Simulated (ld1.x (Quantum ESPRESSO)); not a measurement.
## Which change was made? (Np, TM semilocal)

Np (Z = 93), norm-conserving Troullier–Martins (semilocal form), made with ld1.x (Quantum ESPRESSO) 7.5 (LDA (PZ), scalar-relativistic). Core [Xe] 4f14 5d10, reference 5f4 6s2 6p6 6d1 7s0 7p0 (charge +2). Waves: 6s (bound): rc 1.55 bohr; 6d (bound): rc 3.40 bohr; 5f (bound): rc 1.00 bohr; 6p (bound): rc 2.15 bohr. Local part: the p channel. Core correction: a·sin(br)/r model core, default radius (core density twice the valence density).

Cutoffs, loose and tight: the cutoffs (Ry, on a coarse ladder) from which the occupation-weighted sum of valence levels, in a spherical-Bessel basis at the reference potential, stays within 10 and 1 mRy of its value at 400 Ry. They do not see the model core or the augmentation charge, which bear on the density cutoff. Test errors are all-electron minus pseudo excitation energies from the reference, over the configurations 5f4 6s2 6p6 6d1 7s2 7p0; 5f4 6s2 6p6 6d1 7s1 7p0; 5f4 6s2 6p6 6d0 7s0 7p0; 5f3 6s2 6p6 6d0 7s0 7p0; 5f4 6s2 6p6 6d1 7s0 7p1; 5f3 6s2 6p6 6d1 7s2 7p0; 5f4 6s2 6p6 6d2 7s1 7p0 (two spin-polarised tests are not counted in the largest error); variants that change the core or the reference have their own tests. The largest error is taken over the tests solved by every variant that gives reliable tests at all, those not shown here included: 5f3 6s2 6p6 6d0 7s0 7p0; 5f3 6s2 6p6 6d1 7s2 7p0; 5f4 6s2 6p6 6d0 7s0 7p0; 5f4 6s2 6p6 6d1 7s1 7p0; 5f4 6s2 6p6 6d1 7s2 7p0; 5f4 6s2 6p6 6d2 7s1 7p0.

The base gives: outcome: generated; cutoff, loose: 180 Ry; cutoff, tight: 230 Ry; bound ghosts: none; largest test error (meV): +315.

(1) After one change the result is: outcome: generated; cutoff, loose: 140 Ry; cutoff, tight: 180 Ry; bound ghosts: none; largest test error (meV): +313. Which change was it?
A. wave 5f (bound): rc 1.00 bohr becomes 5f (bound): rc 1.52 bohr
B. wave 5f (bound): rc 1.00 bohr becomes 5f (bound): rc 0.92 bohr
C. wave 5f (bound): rc 1.00 bohr becomes 5f (bound): rc 1.12 bohr

Results:

(1) C. The others give: wave 5f (bound): rc 1.00 bohr becomes 5f (bound): rc 1.52 bohr → outcome: generated; cutoff, loose: 110 Ry; cutoff, tight: 120 Ry; bound ghosts: none; largest test error (meV): +319 | wave 5f (bound): rc 1.00 bohr becomes 5f (bound): rc 0.92 bohr → outcome: generated; cutoff, loose: 230 Ry; cutoff, tight: 260 Ry; bound ghosts: none; largest test error (meV): +318.

Time and hardware: 4 timed runs behind this took 2.9 s of wall time each, on one thread (processor not recorded).
